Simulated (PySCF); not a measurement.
# Static response to an electric field

Species: C₃H₁₁ClSi₃.
Geometry (GFN2-xTB, Å), atoms numbered from 1 in this order:
```xyz
18
C3H11ClSi3 angstrom
Si    -0.8559    1.8558   -0.8064
C     -0.5891   -0.0056   -1.0631
C     -1.6227   -0.8979   -0.3371
C     -0.7419   -1.4951    0.7698
Si     0.8421   -0.8759   -0.1086
Si     2.3664    0.3131    1.1504
Cl     4.0158    0.6571    0.0255
H     -1.0195    2.1357    0.6244
H      0.3052    2.5835   -1.3252
H     -2.0659    2.2882   -1.5142
H     -0.5785   -0.1977   -2.1378
H     -1.9923   -1.6791   -1.0008
H     -2.4857   -0.3521    0.0458
H     -0.8777   -2.5641    0.9104
H     -0.9251   -1.0158    1.7297
H      1.4378   -1.9526   -0.9296
H      2.8458   -0.4181    2.3270
H      1.9323    1.6269    1.6279
```

Level: B3LYP/def2-SVPD (PySCF), static field, nuclei fixed, core orbitals frozen in the response. The polarisability tensor in these axes (au):

```
x   149.67   3.94   7.22
y     3.94 125.11  -3.74
z     7.22  -3.74 114.19
```

Question: What are the eigenvalues, a third of the trace, and Δα (Δα² = ½Σ(αi − αj)² over the three pairs)?

Answer: Principal values 111.33, 126.17 and 151.46 au; mean 129.65 au = 19.21 Å³ = 21.38 × 10⁻⁴⁰ C²·m²/J; Δα = 35.15 au (27 % of the mean).

Question: What is the dipole moment, and where does it point?

Answer: (-1.60, -1.00, 0.36) D, 1.92 D in size, pointing from the negative to the positive side. Measured along this direction, the outermost atoms are Cl7 at the negative end and H12, H13 and H14 at the positive end.

Question: What would n − 1 = 2πNα be for an ideal gas of these molecules at 400 K and 1 atm, electronic part alone?

Answer: N = p/kT = 1.8347 × 10¹⁹ cm⁻³, so n − 1 = 2π × N × 19.21 × 10⁻²⁴ cm³ = 2215 × 10⁻⁶ at long wavelengths.

Question: What molar refraction does this α imply?

Answer: Lorentz–Lorenz: R = (4π/3)N_A α = 2.5225 cm³/(mol·Å³) × 19.21 Å³ = 48.5 cm³/mol, in the limit of long wavelengths.

Question: Rayleigh depolarisation ratio (linearly polarised light, static tensor)?

Answer: ρ = 3Δα²/(45ᾱ² + 4Δα²) = 3706.7/(756443 + 4942.3) = 0.00487.

Question: Sum over states: ᾱ = Σ f/ω², ω in Eh. What share falls to these 8 lowest TDDFT singlets (eV, f)? 5.56, 0.0169; 5.83, 0.0413; 5.99, 0.0052; 6.18, 0.0276; 6.38, 0.0372; 6.60, 0.0040; 6.76, 0.0063; 6.93, 0.0287.

Answer: They add up to 3.24 au, 2.5 % of the 129.65 au; the largest single term is 0.90 au, from the state at 5.83 eV. Terms in order: 0.40, 0.90, 0.11, 0.54, 0.68, 0.07, 0.10, 0.44 au. Higher excitations give the rest. The strengths listed sum to 0.167.

Question: What are the principal values of the traceless quadrupole moment, Θ = ½Σq(3rr − r²1), about the centre of nuclear charge?

Answer: -5.95, 1.16, 4.79 D·Å. The values depend on the origin, since the dipole doesn't vanish. The electronic extent ⟨r²⟩ about the same centre is 2069 bohr², a root-mean-square distance of 2.57 Å for the 88 electrons.

One conformer (not necessarily the lowest) at the GFN2-xTB geometry, without solvent, vibrations or thermal averaging.

The TDDFT B3LYP/def2-SVPD run behind this (18 atoms in its input) needed 1.7 min of wall time on one thread of Arm Neoverse N1, with a peak memory of 1.1 GiB. The host was shared, so the time is rough.
